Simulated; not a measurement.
# Nudged elastic band run: Mo4WS8

input.yaml

```yaml
crystal:
  lattice:
    - [6.36, 0.0, 0.0]
    - [-3.18, 5.507922, 0.0]
    - [0.0, 0.0, 16.15]
  atoms:
    - { symbol: Mo, position: [0.00641792, 0.00302611, 0.16073368] }
    - { symbol: S, position: [0.33231477, 0.16593587, 0.25723685] }
    - { symbol: S, position: [0.33218814, 0.16584463, 0.06368565] }
    - { symbol: Mo, position: [-0.0008319, 0.49939953, 0.16190322] }
    - { symbol: S, position: [0.34520813, 0.67238163, 0.26535438] }
    - { symbol: S, position: [0.32907952, 0.66433189, 0.06718181] }
    - { symbol: Mo, position: [0.49535834, 0.00322437, 0.16069072] }
    - { symbol: S, position: [0.82613142, 0.15356634, 0.2654375] }
    - { symbol: S, position: [0.8341335, 0.16947598, 0.06719834] }
    - { symbol: Mo, position: [0.49529546, 0.49164249, 0.1606762] }
    - { symbol: S, position: [0.82606864, 0.67218326, 0.26541545] }
    - { symbol: S, position: [0.83411212, 0.66426324, 0.06719389] }
    - { symbol: W, position: [-0.00050427, 0.49963227, 0.33512481] }
basis:
  ecutwfc: 420.0
kpoints:
  mp_grid: { grid: [3, 3, 1] }
hamiltonian:
  xc: pbesol
  pseudopotentials: { kind: paw, paw: { folder: soft_1 } }
scf:
  occupations: { method: fermi_dirac, width: 0.05 }
  lower_state_search: "off"
neb:
  images: 5
  f_tol: 0.03
  initial_path: idpp
  max_iterations: 34
  optimiser: fire
  spring: 2.0
  final_atoms:
    - { symbol: Mo, position: [-0.00470456, -0.00835755, 0.1606762] }
    - { symbol: S, position: [0.32606862, 0.17218322, 0.26541545] }
    - { symbol: S, position: [0.3341121, 0.1642632, 0.06719389] }
    - { symbol: Mo, position: [-0.00464168, 0.50322433, 0.16069072] }
    - { symbol: S, position: [0.3261314, 0.6535663, 0.2654375] }
    - { symbol: S, position: [0.33413348, 0.66947594, 0.06719834] }
    - { symbol: Mo, position: [0.49916808, -0.00060051, 0.16190322] }
    - { symbol: S, position: [0.84520811, 0.17238159, 0.26535438] }
    - { symbol: S, position: [0.8290795, 0.16433185, 0.06718181] }
    - { symbol: Mo, position: [0.5064179, 0.50302607, 0.16073368] }
    - { symbol: S, position: [0.83231475, 0.66593583, 0.25723685] }
    - { symbol: S, position: [0.83218812, 0.66584459, 0.06368565] }
    - { symbol: W, position: [0.49949571, 0.99963223, 0.33512481] }
  order_check: true
```

Launched with:

```bash
$ dft run input.yaml --threads 2 --pin off --max-ram 5120MiB --backend cpu --events-out ev --progress --plain --runs-dir out
```

Output, in part (warnings, iteration lines):

```
NEB end point (image 0): max|allowed force component| = 2.504e-2 eV/Å (the criterion of neb.relax_end_points is 1.000e-2)
NEB end point (image 6): max|allowed force component| = 2.505e-2 eV/Å (the criterion of neb.relax_end_points is 1.000e-2)
NEB iter   1: max|band force component| = 1.796e0 eV/Å  barrier→ = 2.9250 eV  barrier← = 2.9250 eV  Δτ_max = 0.0281 Å  (108 SCF iters)
NEB iter   2: max|band force component| = 1.475e0 eV/Å  barrier→ = 2.7913 eV  barrier← = 2.7913 eV  Δτ_max = 0.0518 Å  (57 SCF iters)
NEB iter   3: max|band force component| = 8.900e-1 eV/Å  barrier→ = 2.6833 eV  barrier← = 2.6833 eV  Δτ_max = 0.0639 Å  (60 SCF iters)
NEB iter   4: max|band force component| = 1.098e0 eV/Å  barrier→ = 2.6526 eV  barrier← = 2.6526 eV  Δτ_max = 0.0180 Å  (58 SCF iters)
NEB iter   5: max|band force component| = 1.067e0 eV/Å  barrier→ = 2.5859 eV  barrier← = 2.5859 eV  Δτ_max = 0.0370 Å  (51 SCF iters)
NEB iter   6: max|band force component| = 1.038e0 eV/Å  barrier→ = 2.5339 eV  barrier← = 2.5339 eV  Δτ_max = 0.0572 Å  (55 SCF iters)
NEB iter   7: max|band force component| = 1.024e0 eV/Å  barrier→ = 2.4918 eV  barrier← = 2.4918 eV  Δτ_max = 0.0199 Å  (55 SCF iters)
NEB iter   8: max|band force component| = 1.059e0 eV/Å  barrier→ = 2.4398 eV  barrier← = 2.4398 eV  Δτ_max = 0.0398 Å  (47 SCF iters)
NEB iter   9: max|band force component| = 1.082e0 eV/Å  barrier→ = 2.3824 eV  barrier← = 2.3824 eV  Δτ_max = 0.0186 Å  (50 SCF iters)
NEB iter  10: max|band force component| = 1.044e0 eV/Å  barrier→ = 2.3492 eV  barrier← = 2.3492 eV  Δτ_max = 0.0372 Å  (46 SCF iters)
NEB iter  11: max|band force component| = 1.036e0 eV/Å  barrier→ = 2.2857 eV  barrier← = 2.2857 eV  Δτ_max = 0.0561 Å  (48 SCF iters)
NEB iter  12: max|band force component| = 1.100e0 eV/Å  barrier→ = 2.1848 eV  barrier← = 2.1848 eV  Δτ_max = 0.0780 Å  (52 SCF iters)
NEB iter  13: max|band force component| = 1.089e0 eV/Å  barrier→ = 2.0372 eV  barrier← = 2.0372 eV  Δτ_max = 0.1007 Å  (53 SCF iters)
NEB iter  14: max|band force component| = 1.098e0 eV/Å  barrier→ = 1.8589 eV  barrier← = 1.8589 eV  Δτ_max = 0.1193 Å  (53 SCF iters)
NEB iter  15: max|band force component| = 1.324e0 eV/Å  barrier→ = 1.7065 eV  barrier← = 1.7065 eV  Δτ_max = 0.1399 Å  (53 SCF iters)
NEB iter  16: max|band force component| = 1.211e0 eV/Å  barrier→ = 1.6488 eV  barrier← = 1.6488 eV  Δτ_max = 0.0224 Å  (55 SCF iters)
NEB iter  17: max|band force component| = 8.781e-1 eV/Å  barrier→ = 1.5827 eV  barrier← = 1.5827 eV  Δτ_max = 0.0382 Å  (45 SCF iters)
NEB iter  18: max|band force component| = 1.135e0 eV/Å  barrier→ = 1.5012 eV  barrier← = 1.5012 eV  Δτ_max = 0.0435 Å  (48 SCF iters)
NEB iter  19: max|band force component| = 1.556e0 eV/Å  barrier→ = 1.4046 eV  barrier← = 1.4046 eV  Δτ_max = 0.0651 Å  (52 SCF iters)
NEB iter  20: max|band force component| = 1.618e0 eV/Å  barrier→ = 1.2500 eV  barrier← = 1.2500 eV  Δτ_max = 0.1005 Å  (52 SCF iters)
NEB iter  21: max|band force component| = 1.492e0 eV/Å  barrier→ = 1.0313 eV  barrier← = 1.0313 eV  Δτ_max = 0.1347 Å  (51 SCF iters)
NEB iter  22: max|band force component| = 1.356e0 eV/Å  barrier→ = 1.0112 eV  barrier← = 1.0112 eV  Δτ_max = 0.1764 Å  (52 SCF iters)
NEB iter  23: max|band force component| = 1.431e0 eV/Å  barrier→ = 0.9969 eV  barrier← = 0.9969 eV  Δτ_max = 0.1829 Å  (55 SCF iters)
NEB iter  24: max|band force component| = 2.272e0 eV/Å  barrier→ = 0.9874 eV  barrier← = 0.9874 eV  Δτ_max = 0.0148 Å  (52 SCF iters)
NEB iter  25: max|band force component| = 1.968e0 eV/Å  barrier→ = 0.9832 eV  barrier← = 0.9832 eV  Δτ_max = 0.0274 Å  (35 SCF iters)
NEB iter  26: max|band force component| = 1.392e0 eV/Å  barrier→ = 0.9760 eV  barrier← = 0.9760 eV  Δτ_max = 0.0359 Å  (40 SCF iters)
NEB iter  27: max|band force component| = 6.561e-1 eV/Å  barrier→ = 0.9676 eV  barrier← = 0.9676 eV  Δτ_max = 0.0386 Å  (42 SCF iters)
NEB iter  28: max|band force component| = 6.126e-1 eV/Å  barrier→ = 0.9583 eV  barrier← = 0.9583 eV  Δτ_max = 0.0354 Å  (40 SCF iters)
NEB iter  29: max|band force component| = 5.589e-1 eV/Å  barrier→ = 0.9482 eV  barrier← = 0.9482 eV  Δτ_max = 0.0053 Å  (41 SCF iters)
NEB iter  30: max|band force component| = 6.006e-1 eV/Å  barrier→ = 0.9466 eV  barrier← = 0.9466 eV  CI = image 4  Δτ_max = 0.0094 Å  (32 SCF iters)
NEB iter  31: max|band force component| = 5.673e-1 eV/Å  barrier→ = 0.9465 eV  barrier← = 0.9465 eV  CI = image 4  Δτ_max = 0.0112 Å  (36 SCF iters)
NEB iter  32: max|band force component| = 5.176e-1 eV/Å  barrier→ = 0.9488 eV  barrier← = 0.9488 eV  CI = image 4  Δτ_max = 0.0135 Å  (37 SCF iters)
NEB iter  33: max|band force component| = 4.585e-1 eV/Å  barrier→ = 0.9536 eV  barrier← = 0.9536 eV  CI = image 4  Δτ_max = 0.0035 Å  (38 SCF iters)
NEB iter  34: max|band force component| = 4.543e-1 eV/Å  barrier→ = 0.9550 eV  barrier← = 0.9550 eV  CI = image 4  Δτ_max = 0.0070 Å  (31 SCF iters)
Error: NEB band did not converge after 34 iterations: max|band force component| = 4.54e-1 eV/Å (threshold 3.0e-2); raise `neb.max_iterations` in a new run, which can start from the last band evaluated (`neb.initial_path`, with `crystal.atoms` and `neb.final_atoms` set to its first and last images), …
```

The run ended unconverged. The band didn't meet its force threshold, so its energies are provisional: the largest band force was still 0.45 eV/Å, and over the last iterations the top stayed at 0.96 eV. Inner images lie below an end point, which means an intermediate or an end that isn't the lowest structure nearby. Limits of this set-up: coarse k mesh, slab without dipole correction, PAW files made for another functional.

Final band (atoms are numbered from 1 in the order of the input):

| image | path coordinate (Å) | energy (eV) | Mo4–W13 (Å) | S11–W13 (Å) | S2–W13 (Å) |
| --- | --- | --- | --- | --- | --- |
| 0 | 0.00 | 0.00 | 2.80 | 2.21 | 3.88 |
| 1 | 0.78 | 0.47 | 2.77 | 2.18 | 3.11 |
| 2 | 1.52 | 0.92 | 2.88 | 2.17 | 2.33 |
| 3 | 2.29 | -0.05 | 2.99 | 2.16 | 2.16 |
| 4 | 3.09 | 0.96 | 3.44 | 2.36 | 2.17 |
| 5 | 3.80 | 0.46 | 3.85 | 3.12 | 2.18 |
| 6 | 4.57 | 0.00 | 4.25 | 3.88 | 2.21 |

The run took 38 min on 2 threads of Arm Neoverse V1, on a shared host, peak memory 1.7 GiB.
